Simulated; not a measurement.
Input (CAM-B3LYP/def2-TZVPD):

Input:
```yaml
crystal:
  periodic: [false, false, false]
  atoms:
    - {symbol: Se, position_ang: [-0.25163197, 0.14091670, -0.01398978]}
    - {symbol: F, position_ang: [-1.02435642, -1.47659625, 0.26426402]}
    - {symbol: F, position_ang: [0.72848531, 1.57343437, -0.54137923]}
    - {symbol: F, position_ang: [1.24648076, -0.62919008, 0.32996550]}
basis:
  gaussian:
    orbitals: def2-TZVPD
hamiltonian:
  xc: {name: CAM-B3LYP}
total_charge: 1
```

End of the output:

```
WARN dft: RAYON_NUM_THREADS=1 ignored (pool sized by the plan → 1); use --threads N
Functional definition: CAM-B3LYP
integrals: 0.12 GiB planned
1035 factors; their error is unknown
integrals: 0.15 GiB planned
247 factors; integrals over basis functions are off by at most 3.2e-5 eV
mean field: 0.99 GiB planned
mean field evaluation 1: about -73474.5848 eV, gradient 1.1e2 eV
mean field evaluation 2: about -73411.7321 eV, gradient 2.3e2 eV
mean field evaluation 4: about -73491.7390 eV, gradient 2.1e1 eV
mean field evaluation 8: about -73492.3326 eV, gradient 2.0e-1 eV
mean field evaluation 16: about -73492.5625 eV, gradient 1.3e-3 eV
mean field -73492.56248697 eV, -2700.8018563482 hartree, gradient 2.7e-5 eV, S^2 0.000000; 0 other end points of the search recorded, 0 dependent functions left out
reference -73492.56260682 eV, -2700.8018607527 hartree; 30, 30 occupied and 147, 147 virtual orbitals, 1035 factors
Total energy: -73492.56260682 eV, -2700.8018607527 hartree
```
